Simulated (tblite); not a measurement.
Record of a relaxation.

C5H14OSi2.
Bonds: C1–C2 (double), C2–C3, C3–Si4, Si4–C5, Si4–C6, Si4–O7, O7–Si8. Hydrogens: H9, H10 on C1; H11 on C2; H12, H13 on C3; H14, H15, H16 on C5; H17, H18, H19 on C6; H20, H21, H22 on Si8.

Computed with GFN2-xTB (tblite), gas phase: L-BFGS steps from a force-field or distance-geometry start until the largest atomic force falls under 0.01 eV/Å. 7 of its 182 geometries are shown.

Step 0: E = -690.6496 eV, largest atomic force 2.345 eV/Å
```
atom  x, y, z in Å  |  force x, y, z in eV/Å
C1      2.907    1.518    0.052   -0.558  -0.701   1.240
C2      2.244    0.520    0.655    0.826   0.855  -0.453
C3      1.515   -0.475   -0.162    1.111   0.019  -0.368
Si4    -0.305   -0.557    0.183   -1.043   0.426   1.125
C5     -0.772   -2.260    0.876   -0.874  -0.269  -0.674
C6     -1.173   -0.464   -1.486    0.610  -0.763  -0.115
O7     -0.878    0.711    1.173   -1.061   0.043  -2.091
Si8    -2.031    1.669    0.329    0.470   0.293   0.830
H9      2.891    1.616   -1.026    0.205   0.231   0.376
H10     3.418    2.207    0.714    0.090   0.201  -0.639
H11     2.266    0.425    1.744   -0.115  -0.074  -0.508
H12     1.990   -1.462   -0.036   -0.246   0.284  -0.107
H13     1.637   -0.152   -1.213    0.088  -0.422   0.364
H14    -0.300   -2.361    1.846   -0.394  -0.441   0.032
H15    -0.441   -3.071    0.184   -0.109   0.676   0.746
H16    -1.897   -2.335    0.906    1.270  -0.060   0.442
H17    -0.578   -1.155   -2.134   -1.063   0.615   0.080
H18    -1.143    0.560   -1.873   -0.216  -0.734  -0.231
H19    -2.198   -0.826   -1.278    0.684   0.184  -0.977
H20    -2.989    0.835   -0.404   -0.081   0.190   0.353
H21    -2.819    2.536    1.214    0.402  -0.322   0.223
H22    -1.354    2.541   -0.663    0.004  -0.230   0.352
```

Step 30: E = -691.8899 eV, largest atomic force 0.342 eV/Å
```
atom  x, y, z in Å  |  force x, y, z in eV/Å
C1      2.827    1.608    0.169   -0.051  -0.013   0.028
C2      2.162    0.576    0.656   -0.085  -0.166  -0.087
C3      1.558   -0.480   -0.208   -0.096  -0.088   0.012
Si4    -0.362   -0.680   -0.123    0.209   0.244  -0.117
C5     -0.786   -2.176    0.965   -0.042   0.011  -0.092
C6     -1.058   -0.803   -1.889   -0.020  -0.081  -0.051
O7     -1.087    0.610    0.570    0.113  -0.041  -0.005
Si8    -2.072    1.895    0.538   -0.108  -0.081  -0.035
H9      2.911    1.753   -0.899    0.079   0.020   0.130
H10     3.311    2.332    0.801   -0.072   0.077  -0.017
H11     2.050    0.421    1.727    0.054   0.092  -0.222
H12     1.969   -1.441    0.118    0.027   0.034  -0.106
H13     1.863   -0.329   -1.251   -0.039   0.006   0.255
H14    -0.296   -2.108    1.929   -0.032   0.001   0.098
H15    -0.468   -3.102    0.501    0.024  -0.076  -0.037
H16    -1.856   -2.238    1.126   -0.039  -0.034   0.085
H17    -0.546   -1.539   -2.501   -0.010  -0.076   0.058
H18    -1.000    0.142   -2.421    0.006   0.035   0.112
H19    -2.105   -1.083   -1.833   -0.046  -0.018  -0.108
H20    -3.390    1.482    0.038    0.070  -0.007   0.005
H21    -2.144    2.288    1.935    0.016   0.084   0.114
H22    -1.490    2.894   -0.349    0.041   0.076  -0.020
```

Step 60: E = -691.9508 eV, largest atomic force 0.074 eV/Å
```
atom  x, y, z in Å  |  force x, y, z in eV/Å
C1      2.671    1.658    0.222   -0.016   0.021  -0.012
C2      2.037    0.569    0.617    0.022   0.028   0.024
C3      1.569   -0.517   -0.286   -0.007   0.030   0.034
Si4    -0.340   -0.706   -0.243   -0.053   0.015  -0.001
C5     -0.835   -2.093    0.964    0.005  -0.006  -0.008
C6     -1.018   -0.986   -1.997    0.007   0.003   0.003
O7     -0.967    0.691    0.314   -0.015   0.023   0.015
Si8    -1.928    1.943    0.667    0.045  -0.017  -0.007
H9      2.897    1.830   -0.819    0.027   0.006   0.048
H10     2.989    2.418    0.917   -0.039  -0.019  -0.060
H11     1.803    0.434    1.665    0.041  -0.040  -0.002
H12     2.013   -1.460    0.037    0.011  -0.011  -0.010
H13     1.917   -0.328   -1.302    0.002   0.014   0.011
H14    -0.381   -1.952    1.941    0.001   0.013  -0.012
H15    -0.520   -3.062    0.591   -0.007  -0.030   0.011
H16    -1.911   -2.128    1.109   -0.011   0.005  -0.014
H17    -0.508   -1.803   -2.499   -0.025   0.006  -0.016
H18    -0.886   -0.089   -2.596   -0.002  -0.038  -0.026
H19    -2.079   -1.214   -1.982    0.023  -0.005   0.007
H20    -3.299    1.580    0.302   -0.010  -0.004   0.025
H21    -1.775    2.159    2.105   -0.017   0.004  -0.016
H22    -1.459    3.076   -0.129    0.019   0.001   0.004
```

Step 90: E = -691.9781 eV, largest atomic force 0.045 eV/Å
```
atom  x, y, z in Å  |  force x, y, z in eV/Å
C1      2.409    1.774    0.322   -0.043   0.014   0.004
C2      1.938    0.582    0.642   -0.024  -0.032   0.009
C3      1.549   -0.469   -0.335    0.009  -0.016  -0.015
Si4    -0.359   -0.697   -0.405    0.008   0.000  -0.001
C5     -0.937   -1.942    0.913    0.004   0.019   0.002
C6     -0.946   -1.262   -2.121   -0.013   0.016  -0.002
O7     -1.048    0.749   -0.108   -0.022   0.005   0.011
Si8    -1.657    1.948    0.794   -0.026   0.030   0.010
H9      2.566    2.064   -0.704    0.004  -0.018  -0.007
H10     2.652    2.514    1.065    0.005  -0.011   0.014
H11     1.781    0.321    1.681    0.019   0.026   0.016
H12     1.998   -1.419   -0.043    0.014   0.006  -0.016
H13     1.935   -0.214   -1.321   -0.013   0.010  -0.010
H14    -0.558   -1.686    1.897    0.006   0.004   0.036
H15    -0.605   -2.949    0.683   -0.019  -0.009   0.015
H16    -2.021   -1.952    0.974    0.008  -0.033   0.014
H17    -0.501   -2.216   -2.385    0.017   0.012  -0.037
H18    -0.692   -0.544   -2.894    0.021  -0.011  -0.002
H19    -2.023   -1.388   -2.135   -0.005   0.007   0.000
H20    -3.113    1.786    0.765    0.016  -0.005  -0.008
H21    -1.158    1.840    2.165    0.019  -0.015  -0.012
H22    -1.219    3.180    0.148    0.016  -0.001  -0.020
```

Step 121: E = -691.9905 eV, largest atomic force 0.043 eV/Å
```
atom  x, y, z in Å  |  force x, y, z in eV/Å
C1      2.253    1.795    0.384   -0.019   0.006   0.011
C2      1.885    0.554    0.649   -0.013   0.007   0.001
C3      1.510   -0.454   -0.376    0.007   0.001   0.003
Si4    -0.392   -0.736   -0.420    0.001   0.010   0.020
C5     -0.949   -1.928    0.955   -0.008  -0.008   0.005
C6     -0.914   -1.303   -2.156   -0.005  -0.002  -0.006
O7     -1.131    0.692   -0.151    0.011  -0.003  -0.012
Si8    -1.531    1.955    0.781   -0.012   0.019  -0.037
H9      2.336    2.158   -0.628   -0.001  -0.019   0.001
H10     2.492    2.501    1.162   -0.002  -0.005   0.005
H11     1.806    0.223    1.677    0.013  -0.004   0.005
H12     2.006   -1.401   -0.157    0.004  -0.003  -0.009
H13     1.851   -0.122   -1.357    0.001   0.000   0.009
H14    -0.604   -1.589    1.928    0.024  -0.007  -0.006
H15    -0.582   -2.938    0.805    0.019  -0.002  -0.006
H16    -2.033   -1.975    1.001   -0.012  -0.012  -0.015
H17    -0.476   -2.263   -2.404    0.009  -0.022   0.007
H18    -0.595   -0.592   -2.911   -0.010   0.014  -0.013
H19    -1.992   -1.401   -2.234   -0.018   0.002   0.014
H20    -2.992    1.909    0.869    0.014   0.021  -0.006
H21    -0.926    1.802    2.103    0.010   0.014   0.012
H22    -1.032    3.134    0.079   -0.012  -0.009   0.015
```

Step 151: E = -692.0038 eV, largest atomic force 0.018 eV/Å
```
atom  x, y, z in Å  |  force x, y, z in eV/Å
C1      2.128    1.779    0.505    0.000  -0.001   0.009
C2      1.889    0.492    0.692   -0.007  -0.008  -0.004
C3      1.501   -0.452   -0.388    0.001   0.001  -0.001
Si4    -0.397   -0.764   -0.377    0.008   0.003  -0.016
C5     -0.861   -2.045    0.952    0.011  -0.003   0.006
C6     -0.993   -1.275   -2.108    0.010  -0.008   0.002
O7     -1.154    0.630   -0.013   -0.005   0.003  -0.010
Si8    -1.451    2.074    0.657   -0.001   0.005   0.003
H9      2.092    2.219   -0.478    0.011   0.005   0.004
H10     2.376    2.441    1.317    0.007  -0.001   0.004
H11     1.927    0.073    1.690   -0.002   0.004  -0.012
H12     2.025   -1.399   -0.259   -0.004   0.001  -0.002
H13     1.793   -0.042   -1.355   -0.005   0.008   0.004
H14    -0.560   -1.713    1.941   -0.005   0.005   0.000
H15    -0.386   -3.003    0.767    0.000  -0.014  -0.006
H16    -1.934   -2.208    0.975   -0.006   0.000   0.008
H17    -0.531   -2.204   -2.427   -0.008   0.002   0.004
H18    -0.756   -0.517   -2.849   -0.007  -0.004   0.012
H19    -2.069   -1.419   -2.121    0.009  -0.001   0.000
H20    -2.911    2.156    0.691   -0.010   0.002   0.007
H21    -0.871    2.104    1.999   -0.005   0.000  -0.008
H22    -0.866    3.091   -0.213    0.007   0.000  -0.003
```

Step 181: E = -692.0081 eV, largest atomic force 0.008 eV/Å
```
atom  x, y, z in Å  |  force x, y, z in eV/Å
C1      2.173    1.755    0.617   -0.002   0.001   0.001
C2      1.865    0.473    0.711    0.005   0.003   0.000
C3      1.459   -0.382   -0.433   -0.002   0.000   0.002
Si4    -0.424   -0.763   -0.372   -0.001   0.002  -0.001
C5     -0.807   -2.064    0.963    0.000   0.004   0.000
C6     -1.039   -1.311   -2.085   -0.007   0.001  -0.002
O7     -1.226    0.601    0.012    0.008  -0.002  -0.002
Si8    -1.451    2.103    0.577   -0.003  -0.005  -0.005
H9      2.184    2.263   -0.333   -0.004   0.000   0.002
H10     2.437    2.347    1.477    0.002  -0.005   0.002
H11     1.865   -0.012    1.679    0.006  -0.004  -0.002
H12     2.015   -1.320   -0.407    0.000  -0.002   0.001
H13     1.702    0.119   -1.370   -0.001   0.004   0.004
H14    -0.469   -1.738    1.942    0.001   0.002   0.008
H15    -0.324   -3.011    0.744    0.002  -0.001   0.002
H16    -1.875   -2.248    1.032    0.000   0.005   0.001
H17    -0.539   -2.216   -2.413    0.000  -0.005  -0.004
H18    -0.863   -0.545   -2.833    0.001   0.002  -0.005
H19    -2.105   -1.510   -2.066   -0.004  -0.003  -0.003
H20    -2.906    2.254    0.595    0.005  -0.004   0.000
H21    -0.870    2.192    1.915   -0.005   0.002   0.002
H22    -0.813    3.034   -0.352   -0.003   0.004   0.001
```

Q: Summarise the path.

A: The energy falls by 31.33 kcal/mol from step 0 to step 181; nine tenths of that is first reached at step 29. It falls at every step. The largest force goes from 2.345 to 0.008 eV/Å. Among the bonds O7–Si8 changes most, from 1.720 to 1.621 Å; the atoms move by 0.989 Å rms after alignment.

Q: Follow the three bonds and two angles with the largest change from start to end.

A: 
| step | E above end (kcal/mol) | largest force (eV/Å) | O7–Si8 (Å) | Si4–O7 (Å) | C3–Si4 (Å) | Si4–O7–Si8 (°) | O7–Si8–H20 (°) |
| --- | --- | --- | --- | --- | --- | --- | --- |
| 0 | 31.33 | 2.345 | 1.720 | 1.708 | 1.854 | 110.7 | 111.5 |
| 8 | 11.70 | 0.372 | 1.649 | 1.647 | 1.918 | 127.4 | 102.8 |
| 16 | 5.67 | 0.348 | 1.629 | 1.638 | 1.916 | 138.2 | 111.0 |
| 24 | 3.95 | 0.155 | 1.627 | 1.638 | 1.925 | 144.0 | 109.5 |
| 31 | 2.53 | 0.234 | 1.620 | 1.633 | 1.925 | 153.4 | 109.7 |
| 39 | 1.82 | 0.093 | 1.621 | 1.632 | 1.925 | 160.2 | 109.5 |
| 47 | 1.53 | 0.068 | 1.619 | 1.631 | 1.923 | 162.2 | 107.8 |
| 55 | 1.40 | 0.068 | 1.618 | 1.630 | 1.922 | 163.8 | 108.1 |
| 63 | 1.25 | 0.119 | 1.620 | 1.629 | 1.924 | 166.7 | 107.7 |
| 71 | 1.11 | 0.040 | 1.616 | 1.629 | 1.924 | 168.9 | 107.9 |
| 79 | 0.97 | 0.170 | 1.612 | 1.631 | 1.922 | 164.6 | 106.0 |
| 87 | 0.74 | 0.065 | 1.621 | 1.631 | 1.922 | 159.3 | 105.6 |
| 94 | 0.65 | 0.038 | 1.620 | 1.630 | 1.922 | 154.8 | 106.3 |
| 102 | 0.57 | 0.046 | 1.621 | 1.630 | 1.921 | 153.7 | 105.4 |
| 110 | 0.49 | 0.037 | 1.620 | 1.630 | 1.922 | 153.0 | 105.1 |
| 118 | 0.42 | 0.024 | 1.620 | 1.630 | 1.923 | 152.9 | 104.9 |
| 126 | 0.35 | 0.075 | 1.620 | 1.629 | 1.925 | 152.9 | 104.9 |
| 134 | 0.15 | 0.075 | 1.622 | 1.629 | 1.923 | 158.5 | 105.1 |
| 142 | 0.11 | 0.028 | 1.620 | 1.628 | 1.923 | 159.5 | 104.5 |
| 150 | 0.10 | 0.015 | 1.620 | 1.628 | 1.924 | 160.2 | 104.1 |
| 157 | 0.08 | 0.039 | 1.621 | 1.628 | 1.922 | 160.7 | 103.8 |
| 165 | 0.02 | 0.030 | 1.621 | 1.628 | 1.922 | 158.9 | 103.5 |
| 173 | 0.01 | 0.016 | 1.621 | 1.629 | 1.922 | 158.1 | 103.7 |
| 181 | 0.00 | 0.008 | 1.621 | 1.629 | 1.922 | 158.0 | 103.7 |

What follows is the cost of the whole relaxation. The run took 3.0 s on one thread, Arm Neoverse N1 (aarch64), shared host with 64 logical CPUs at a one-minute load of 58.
